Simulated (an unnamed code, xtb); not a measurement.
C4H8OSSe: which of two isomers lies lower

Structure I: `CC[Se]C(=S)OC`, a singlet. Structure II: `COC(=S)[C@H](C)[SeH]`, a singlet. Both are isolated molecules in the gas phase, relaxed with B3LYP-D3(BJ)/def2-SVP; each stands in its lowest conformer found.

Q: Estimate E(II) − E(I) at the level CCSD(T)/def2-SVP + ΔMP2/def2-TZVPP.

A: Too close to call at this level: CCSD(T)/def2-SVP + ΔMP2/def2-TZVPP gives E(II) − E(I) = +0.23 kcal/mol.

How the difference moves with the method:

| level | geometry | E(II) − E(I) (kcal/mol) | departure from the last row (kcal/mol) | job, with rough time for the two |
| --- | --- | --- | --- | --- |
| GFN2-xTB | GFN2-xTB | +0.86 | +0.62 | optimisation |
| HF/STO-3G | GFN2-xTB | +9.69 | +9.46 | single point, 0.66 s |
| r2SCAN-D4/def2-SVP | GFN2-xTB | +1.44 | +1.20 | single point, 4.8 s |
| B3LYP-D3(BJ)/def2-SVP | B3LYP-D3(BJ)/def2-SVP | −0.13 | −0.37 | optimisation, 74 s |
| HF/def2-SVP | B3LYP-D3(BJ)/def2-SVP | −3.81 | −4.04 | part of the CCSD(T) run |
| MP2/def2-SVP | B3LYP-D3(BJ)/def2-SVP | −3.24 | −3.47 | part of the CCSD(T) run |
| CCSD(T)/def2-SVP | B3LYP-D3(BJ)/def2-SVP | −4.14 | −4.37 | single point |
| CCSD(T)/def2-SVP + ΔMP2/def2-TZVPP | B3LYP-D3(BJ)/def2-SVP | +0.23 |  | single point, 2.6 min |

As drawn, II has 1 C–C, 1 Se–H in place of 1 C–Se, 1 C–H.

The largest departure from CCSD(T)/def2-SVP + ΔMP2/def2-TZVPP is that of HF/STO-3G, 9.46 kcal/mol. The last row adds to CCSD(T) the change of the MP2 difference between the two basis sets, here +4.37 kcal/mol, a large step that makes the value less sure.

With thermal terms from frequencies at re-optimised GFN2-xTB minima (ideal gas, soft modes damped towards free rotors, one conformer each, 298.15 K, 1 atm): the zero-point term adds −1.69 kcal/mol; ΔH is −1.57 and ΔG −1.19 kcal/mol.

The correlated steps freeze 19 core orbitals; the filled d shell of Se is correlated, in a basis made for valence electrons. Mirror images aren't counted in ΔG. Run with the unnamed code, xtb 6.7.1; the last row on 4 threads of Arm Neoverse V1 on a shared host.
